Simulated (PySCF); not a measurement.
Someone meant to run SCAN/6-31G run with PySCF on C₂H₆ClGe (SMILES [CH3][Ge]([CH3])[Cl]), doublet, geometry from GFN2-xTB.

PySCF was given this input:
```python
from pyscf import gto, scf, dft

mol = gto.Mole()
mol.atom = '''
C 
Ge 1 2.055210
C  2 2.055210 1 106.182636
Cl 2 2.167857 3 101.869442 1 -106.275321
H  1 1.084708 2 110.893494 3 -171.269574
H  1 1.084385 5 109.503504 2 121.936485
H  1 1.086107 6 109.873739 5 -120.229996
H  3 1.086144 2 106.778991 1 49.946073
H  3 1.084693 8 109.463818 2 -119.998914
H  3 1.084367 9 109.505087 8 120.480212
'''
mol.basis = '6-31g'
mol.spin = 1
mol.verbose = 4
mol.build()

mf = dft.UKS(mol)
mf.xc = 'scan'
mf.max_cycle = 4
mf.kernel()
```

It wrote (shortened):

```
number of shells = 40
number of NR pGTOs = 204
number of NR cGTOs = 70
basis = 6-31g
ecp = {}

******** <class 'pyscf.dft.uks.UKS'> ********
method = UKS
initial guess = minao
damping factor = 0
level_shift factor = 0
DIIS = <class 'pyscf.scf.diis.CDIIS'>
diis_start_cycle = 1
diis_space = 8
diis_damp = 0
SCF conv_tol = 1e-09
SCF conv_tol_grad = None
SCF max_cycles = 4
direct_scf = True
direct_scf_tol = 1e-13
number electrons alpha = 34  beta = 33
XC library pyscf.dft.libxc version 7.1.2
    S. Lehtola, C. Steigemann, M. J. T. Oliveira, and M. A. L. Marques,  SoftwareX 7, 1–5 (2018)
XC functionals = scan
    J. Sun, A. Ruzsinszky, and J. P. Perdew,  Phys. Rev. Lett. 115, 036402 (2015)
    J. Sun, A. Ruzsinszky, and J. P. Perdew,  Phys. Rev. Lett. 115, 036402 (2015)
radial grids:
    Treutler-Ahlrichs [JCP 102, 346 (1995); DOI:10.1063/1.469408] (M4) radial grids

becke partition: Becke, JCP 88, 2547 (1988); DOI:10.1063/1.454033
pruning grids: <function nwchem_prune>
grids dens level: 3
symmetrized grids: False
atomic radii adjust function: <function treutler_atomic_radii_adjust>
small_rho_cutoff = 0
Set gradient conv threshold to 3.16228e-05
tot grids = 126608
init E= -2616.11854331708

cycle= 1 E= -2616.71252264217  delta_E= -0.594  |g|= 0.364  |ddm|=    2
cycle= 2 E= -2616.61265116664  delta_E= 0.0999  |g|= 0.537  |ddm|= 1.07
cycle= 3 E= -2616.79387214352  delta_E= -0.181  |g|= 0.0474  |ddm|= 0.691
cycle= 4 E= -2616.79466260671  delta_E= -0.00079  |g|= 0.0142  |ddm|= 0.0698
SCF not converged.
SCF energy = -2616.79466260671 after 4 cycles  <S^2> = 0.75139977  2S+1 = 2.0013993
```

Task: Why isn't this the intended calculation, and what should change?

Result: max_cycle is too small for the SCF. The run doesn't converge: `SCF not converged.`. Mend: leave the default of 50.
```diff
 mf.xc = 'scan'
-mf.max_cycle = 4
 mf.kernel()
```
The mended run converges to -2616.79476 Eh.
